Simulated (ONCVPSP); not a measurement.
## Pb: ONCV pseudisation with PW91, scalar-relativistic reference atom.

ONCVPSP 4.0.1 input, shortened (lines: element, Z, core and valence counts, functional; n l f; lmax; l rc ep ncon nbas qcut; lloc lpopt rc5 dvloc0; l nproj debl; icmod fcfact rcfact), PW91, scalar-relativistic:

```
  Pb 82.00   12    3  -109134      upf
    1    0    2.00
    2    0    2.00
    2    1    6.00
    3    0    2.00
    3    1    6.00
    3    2   10.00
    4    0    2.00
    4    1    6.00
    4    2   10.00
    4    3   14.00
    5    0    2.00
    5    1    6.00
    5    2   10.00
    6    0    2.00
    6    1    2.00
    2
    0    1.65    0.00    5    9    4.80
    1    2.40    0.00    4    8    3.10
    2    1.65    0.00    5   10    8.00
    0    5    1.65    0.00
    0    0    2.20
    1    2    1.30
    2    3    2.20
    3    5.50    1.45
```

Task: Does this generation succeed?

Result: No. ONCVPSP 4.0.1 stopped with "optimize: ERROR ps0norm > uunorm, code will stop": the continuity conditions at rc already need more norm inside rc than the all-electron wave has, so norm conservation cannot be met. It happened in the s channel.

The ONCVPSP run behind this lasted 0.26 s of wall time on one thread (processor not recorded).
